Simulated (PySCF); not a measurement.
Order these species by their calculated properties.

Species are written as SMILES; each is one conformer at its optimised geometry, gas phase, non-relativistic unless stated; the electronic structure was computed with PySCF and density fitting.

The conformers computed, where there is a choice (atom-mapped SMILES and torsion angles):
- `[O:1]=[CH:2][CH2:3][C+:4]([F:5])[CH:6][O:7][SiH3:8]`: O1–C2–C3–C4 29°, C2–C3–C4–F5 117°, C3–C4–C6–O7 -4°, C4–C6–O7–Si8 171°
- `[CH2:1]=[CH:2][SiH2:3][Si@:4]1([SiH3:5])[SiH2:6][CH2:7][S:8]1`: C1–C2–Si3–Si4 -111°, C2–Si3–Si4–Si5 62°
- `[CH2:1]=[C:2]([Cl:3])[C:4]#[C:5][Si@@H:6]([F:7])/[CH:8]=[CH:9]\[CH3:10]`: C5–Si6–C8–C9 56°
- `[CH2:1]=[CH:2][CH2:3][C@H:4]([F:5])[SiH2:6][N:7]([CH3:8])[CH3:9]`: C1–C2–C3–C4 -117°, C2–C3–C4–F5 -64°, C3–C4–Si6–N7 -164°, C4–Si6–N7–C8 -42°
- `[CH3:1][CH2:2][C@@H:3]1[CH2:4][CH2:5][C@@H:6]1[NH:7][SiH2:8][F:9]`: C1–C2–C3–C4 176°, C5–C6–N7–Si8 107°, C6–N7–Si8–F9 45°
- `[F:1][CH2:2][c:3]1[cH:4][cH:5][cH:6][c:7]([SiH3:8])[c:9]1[Cl:10]`: F1–C2–C3–C4 0°
- `[CH:1]#[C:2][Si@@H:3]1[CH:4]=[C:5]([CH2:6][O:7][CH3:8])[SiH2:9][O:10]1`: C4–C5–C6–O7 177°, C5–C6–O7–C8 177°
- `[CH3:1][CH2:2][CH2:3][C:4]#[C:5][CH2:6][SiH2:7][CH3:8]`: C1–C2–C3–C4 65°, C5–C6–Si7–C8 62°
- `[CH3:1][C:2](=[O:3])[Si:4]([SiH3:5])([SiH3:6])[CH:7]([F:8])[F:9]`: C1–C2–Si4–Si5 112°, C2–Si4–C7–F8 -59°

The conformers of `C[C@@H]1[C@@H]2C[C@@]1(C)C[SiH2]2` and `C[C@@H]1[C@H]2C[SiH2][C@]1(C)C2` aren't listed.

Question: Rank by smallest rotational constant, highest first (GFN2-xTB).
A. `C(=O)C[C+]([CH]O[SiH3])F` [radical]
B. `C=C(Cl)C#C[Si@@H](F)/C=C\C`
C. `C=C[SiH2][Si@]1([SiH3])[SiH2]CS1`
D. `CC[C@@H]1CC[C@@H]1N[SiH2]F`
E. `C=CC[C@H](F)[SiH2]N(C)C`

Answer: A (0.834 GHz), D (0.692 GHz), E (0.549 GHz), C (0.481 GHz), B (0.367 GHz).

Question: Rank by HOMO–LUMO gap, lowest first (PBE0/pcSseg-1 at GFN2-xTB geometries).
A. `CCCC#CC[SiH2]C`
B. `C#C[Si@@H]1C=C(COC)[SiH2]O1`
C. `C[C@@H]1[C@@H]2C[C@@]1(C)C[SiH2]2`
D. `FCc1cccc([SiH3])c1Cl`

Answer: D (6.45 eV), B (6.78 eV), A (7.92 eV), C (8.34 eV).

Question: Rank by HOMO energy, lowest first (PBE0/pcSseg-1 at GFN2-xTB geometries).
A. `C=C[SiH2][Si@]1([SiH3])[SiH2]CS1`
B. `C=C(Cl)C#C[Si@@H](F)/C=C\C`
C. `O1[SiH2]C(COC)=C[Si@H]1C#C`
D. `CC[C@@H]1CC[C@@H]1N[SiH2]F`
E. `C[C@@H]1[C@H]2C[SiH2][C@]1(C)C2`
F. `CC(=O)[Si]([SiH3])([SiH3])C(F)F`

Answer: C (-7.52 eV), B (-7.42 eV), E (-7.25 eV), F (-6.97 eV), D (-6.85 eV), A (-6.43 eV).

Q: By how much do the two ends of that ranking differ?

A: By 1.09 eV, between `C=C[SiH2][Si@]1([SiH3])[SiH2]CS1` and `C#C[Si@@H]1C=C(COC)[SiH2]O1`.

Question: Rank by dipole moment, lowest first (PBE0/pcSseg-1 at GFN2-xTB geometries).
A. `CCCC#CC[SiH2]C`
B. `FCc1cccc([SiH3])c1Cl`
C. `C=C(Cl)C#C[Si@@H](F)/C=C\C`
D. `CC(=O)[Si]([SiH3])([SiH3])C(F)F`
E. `C#C[Si@@H]1C=C(COC)[SiH2]O1`

Answer: A (0.58 D), B (1.04 D), C (1.47 D), D (1.83 D), E (3.33 D).

Run times: 11 timed runs behind this (inputs of 15 to 23 atoms) took 49 s to 2.7 min of wall time each (median 92 s), on one thread of various Arm Neoverse and Intel Xeon processors. The hosts were shared with other jobs.
